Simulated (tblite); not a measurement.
Compound: C₅H₉FO.
Z-matrix (Å and degrees, GFN2-xTB geometry), rows numbered from 1:
```
F 
C   1  1.3746
C   2  1.5225  1  110.23
C   3  1.5223  2  111.72  1    64.90
C   4  1.5344  3  115.97  2   176.88
O   5  1.4286  4   91.56  3  -117.34
C   6  1.4291  5   92.48  4     0.09
H   2  1.0946  1  106.49  3  -121.02
H   2  1.0946  1  106.53  3   121.36
H   3  1.0911  2  108.58  1  -173.28
H   3  1.0924  2  108.78  1   -55.41
H   4  1.0904  3  109.79  2   -52.11
H   5  1.0930  4  115.95  3   127.41
H   5  1.0941  4  115.13  3    -2.35
H   7  1.0948  4  115.54  3     1.60
H   7  1.0934  4  115.91  3  -128.49
```

All values are computed: GFN2-xTB (tblite) harmonic vibrations without scaling, gas phase. The method is semi-empirical: single wavenumbers can be off by several per cent or more. One conformer, not necessarily the lowest.

Harmonic wavenumbers (cm⁻¹): 64.3, 81.3, 120.4, 196.1, 328.7, 400.0, 490.5, 734.7, 857.5, 877.6, 892.9, 969.9, 984.5, 1026.1, 1062.8, 1081.2, 1096.9, 1107.8, 1112.8, 1131.7, 1159.5, 1192.6, 1225.1, 1233.1, 1259.5, 1260.7, 1307.1, 1329.7, 1358.0, 1444.6, 1459.2, 1475.9, 1484.0, 2915.9, 2924.2, 2945.1, 2948.4, 2950.4, 2954.2, 2984.6, 2989.8, 2998.5.

A = 6684, B = 1356, C = 1301 MHz; mass 104.064 u (most abundant isotopes); point group C1, symmetry number 1.

Question: What is the zero-point energy?

Answer: Half the sum of the wavenumbers: 29209 cm⁻¹ = 83.51 kcal/mol.

Question: Give the ideal-gas entropy at 200 K and 1 bar in the rigid-rotor, harmonic-oscillator model (classical rotation).

Answer: Translation 37.88, rotation 26.51, vibration 12.07: S = 76.5 cal/(mol K).

Question: And Cp and H(200 K) − H(0)?

Answer: Cp = 19.91 cal/(mol K), of which vibrations give 11.97 (their classical limit is 42 R = 83.5); H(200 K) − H(0) = 2.88 kcal/mol without the zero-point energy, 1.29 from vibrations.

Question: How do the functions run with temperature in this model?

Answer: 
```
 T (K)  S (cal/(mol K))  Cp (cal/(mol K))  H − H(0) (kcal/mol)  G − H(0) (kcal/mol)  ln q(vib)
   150             71.1              17.3                 1.95                -8.72       2.01
   250             81.3              23.3                 3.95               -16.36       3.63
298.15             85.7              27.1                 5.16               -20.38       4.40
   400             94.9              35.9                 8.37               -29.57       6.03
   600            112.3              50.4                17.09               -50.32       9.40
   900            135.7              64.2                34.47               -87.61      14.57
```

q(vib) and H(0) count from the zero-point level.

Question: What must be added to the electronic energy to get the Gibbs energy at 200 K and 1 bar?

Answer: ZPE + [H(200 K) − H(0)] − T·S = 83.51 + 2.88 − 15.29 = 71.10 kcal/mol.

Hindered rotation and anharmonicity are outside this model. Other conformers, if any are populated, would add a mixing term that is left out. The structure is chiral; the term R ln 2 for an equal mix with its mirror image is left out.

Timing: the GFN2-xTB harmonic vibrations run behind this (16 atoms in its input) took 0.64 s on one thread of Arm Neoverse N1. The host was shared, so the time is rough.
